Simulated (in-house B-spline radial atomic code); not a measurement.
The outermost shell (largest non-relativistic mean radius) with and without relativity; Dirac values are averaged over j. Computed with an all-electron radial atomic-structure program (B-spline basis): non-relativistic Hartree-Fock and Dirac-Hartree-Fock, averages of the configuration (point nuclei without relativity, finite nuclei with it).

For ions that NIST doesn't list, the configuration is carried over from the isoelectronic series.

```
 ion           configuration  outermost shell  radius non-relativistic (bohr)  radius Dirac (bohr)  radius change (%)  level non-relativistic (eV)  level Dirac (eV)  spin-orbit splitting (eV)
Br3+       [Ar] 3d10 4s2 4p2               4p                            1.79               1.7815           -0.47378                      -45.541           -45.656                    0.70495
Sr3+       [Ar] 3d10 4s2 4p5                ?                               ?                    ?                  ?                            ?                 ?                          ?
Ac3+  [Xe] 4f14 5d10 6s2 6p6               6p                          1.9921               1.9205            -3.5924                      -45.547           -46.936                     7.7046
Hs3+       [Rn] 5f14 6d4 7s1                ?                               ?                    ?                  ?                            ?                 ?                          ?
Mc3+      [Rn] 5f14 6d10 7s2               7s                          2.5488                1.974            -22.551                      -34.302           -47.188                          -
```

Problem. Fill in the row of Sr3+.

Solution. outermost shell: 4p; radius non-relativistic (bohr): 1.5082; radius Dirac (bohr): 1.4998; radius change (%): -0.56006; level non-relativistic (eV): -56.743; level Dirac (eV): -56.922; spin-orbit splitting (eV): 1.3422.

Problem. Fill in the row of Hs3+.

Solution. outermost shell: 7s; radius non-relativistic (bohr): 2.9635; radius Dirac (bohr): 2.4308; radius change (%): -17.976; level non-relativistic (eV): -29.032; level Dirac (eV): -36.414.

Timing: 10 timed runs behind this took 0.05 to 2.4 s of wall time each (median 0.62 s), on one thread (processor not recorded).
